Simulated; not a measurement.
Values are calculated unless marked as measured or tabulated.
Po+, 83 electrons, occupied as [Hg] 6p3.

Level of theory: non-relativistic Kohn-Sham, LDA (Slater exchange, Perdew-Wang correlation), spin-unpolarised, spherical densities, point nucleus; relativity is left out, which matters for an element this heavy (a radial shooting solver on a logarithmic mesh with Libxc functionals).

Energy parts (eV):
part                       energy
total                  -562483.11
kinetic                 562307.78
electron-nucleus      -1337244.23
Hartree                 222455.80
exchange-correlation    -10002.47

Orbitals (lengths in bohr, moments of r in powers of bohr; <r^-3> diverges for s and p1/2; r(90%) holds 90 % of the orbital's charge):
| orbital | occ. | eigenvalue (eV) | <r^4> | <r^-3> | r(90%) | <r^2> |
|---|---|---|---|---|---|---|
| 1s | 2 | -83030.14 | 4.742e-07 | - | 0.0320 | 0.0004340 |
| 2s | 2 | -14084.28 | 0.00007544 | - | 0.116 | 0.006715 |
| 2p | 6 | -13580.77 | 0.00004700 | 21140 | 0.103 | 0.004941 |
| 3s | 2 | -3404.016 | 0.002509 | - | 0.277 | 0.04113 |
| 3p | 6 | -3162.236 | 0.002199 | 4677 | 0.269 | 0.03770 |
| 3d | 10 | -2709.376 | 0.001438 | 841.1 | 0.243 | 0.02881 |
| 4s | 2 | -781.8858 | 0.05294 | - | 0.590 | 0.1924 |
| 4p | 6 | -674.6401 | 0.05592 | 1144 | 0.600 | 0.1955 |
| 4d | 10 | -475.7779 | 0.06258 | 184.8 | 0.619 | 0.2005 |
| 4f | 14 | -204.5663 | 0.08232 | 43.55 | 0.660 | 0.2095 |
| 5s | 2 | -145.2395 | 1.183 | - | 1.28 | 0.9099 |
| 5p | 6 | -107.8982 | 1.579 | 228.3 | 1.38 | 1.037 |
| 5d | 10 | -46.1230 | 3.800 | 26.47 | 1.72 | 1.532 |
| 6s | 2 | -21.1811 | 48.39 | - | 3.25 | 5.701 |
| 6p | 3 | -13.1911 | 101.3 | 24.45 | 3.92 | 8.099 |

The highest occupied level is 6p at -13.191 eV. The electron density at the nucleus is 4.258e+05 e/bohr^3. The density falls to 0.001 e/bohr^3 at r = 4.45 bohr. Summed over all electrons, <r^2> = 66.20 bohr^2, which gives a Langevin (diamagnetic) susceptibility term of -52.4 x 10^-6 cm^3/mol. Virial ratio -V/T = 2.00031. For comparison, the ionisation energy in NIST's Atomic Spectra Database is 19 eV (semi-empirical). In exact Kohn-Sham theory the highest level is minus the ionisation energy, but local and semilocal functionals leave it too shallow, through self-interaction and a potential that decays too fast; potentials with the right tail come closer.

Beside tabulated values, note that spin-unpolarised runs miss the spin-polarisation part of the exchange energy of open shells.

Run time: the calculation behind this took 0.12 s (wall time) on one thread (processor not recorded).
